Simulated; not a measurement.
ZnMeEt (C3H8Zn). Charge 0, multiplicity 3. Geometry r2SCAN-D4/def2-SVP, that of the neutral singlet; atoms count from 1.

```xyz
12

Zn    0.176    0.569    0.595
C     1.399    1.159    1.976
H     2.396    1.393    1.566
H     1.539    0.388    2.753
H     1.033    2.069    2.483
C    -1.059   -0.016   -0.792
C    -0.644   -1.294   -1.532
H    -1.188    0.811   -1.516
H    -2.057   -0.154   -0.335
H    -1.375   -1.585   -2.308
H     0.328   -1.183   -2.041
H    -0.548   -2.156   -0.850
```

At PBE0-D4/def2-TZVP a singlet of charge 0 lies 5.21 eV below the triplet at the same geometry.

(1) Estimate the Mulliken populations from the PBE0/def2-TZVP orbitals of the program.

(2) Where does the spin sit?

(3) And the Mayer bond orders between bonded heavy atoms (over 0.3)?

## Answers

(1) 
```json
{"atom": "Zn1", "charge (e)": "-0.26", "spin (α − β)": "1.01", "d electrons": "9.98"}
{"atom": "C2", "charge (e)": "-0.44", "spin (α − β)": "0.33", "d electrons": "–"}
{"atom": "H3", "charge (e)": "0.17", "spin (α − β)": "-0.01", "d electrons": "–"}
{"atom": "H4", "charge (e)": "0.17", "spin (α − β)": "-0.01", "d electrons": "–"}
{"atom": "H5", "charge (e)": "0.17", "spin (α − β)": "0.01", "d electrons": "–"}
{"atom": "C6", "charge (e)": "-0.23", "spin (α − β)": "0.58", "d electrons": "–"}
{"atom": "C7", "charge (e)": "-0.24", "spin (α − β)": "-0.13", "d electrons": "–"}
{"atom": "H8", "charge (e)": "0.16", "spin (α − β)": "0.01", "d electrons": "–"}
{"atom": "H9", "charge (e)": "0.16", "spin (α − β)": "0.01", "d electrons": "–"}
{"atom": "H10", "charge (e)": "0.11", "spin (α − β)": "0.12", "d electrons": "–"}
{"atom": "H11", "charge (e)": "0.12", "spin (α − β)": "0.05", "d electrons": "–"}
{"atom": "H12", "charge (e)": "0.12", "spin (α − β)": "0.05", "d electrons": "–"}
```
Mulliken values and Mayer orders depend strongly on the basis.

(2) Summed by element: Zn 1.01, C 0.78, H 0.21, of 2 unpaired in all. Largest on single atoms: Zn1 1.01, C6 0.58, C2 0.33.

(3) Zn1–C2 0.81 (1.94 Å); Zn1–C6 0.67 (1.95 Å); C6–C7 1.05 (1.53 Å).
